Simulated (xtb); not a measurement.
F5Sb, singlet, at a GFN2-xTB geometry.

xtb was given this input:
```
$ xtb mol.xyz --gfn 0 --etemp 5000 --json

# file mol.xyz
6

Sb    -0.00538098    -0.01804812    -0.00232090
F      1.27108124    -0.77244999     1.17556001
F     -1.28766979     0.72948715    -1.17818027
F      0.23534493     1.68191679     0.82082326
F      1.08319346    -0.49526191    -1.49023129
F     -1.32250323    -1.22629968     0.65862935
```

Question: What is the computed HOMO-LUMO gap (GFN0-xTB run with xtb)?

Answer: 3.83 eV

Question: Estimate the partial charges in atom order that GFN0-xTB returns for this input.

Answer: Sb1 1.06, F2 -0.21, F3 -0.21, F4 -0.21, F5 -0.21, F6 -0.21
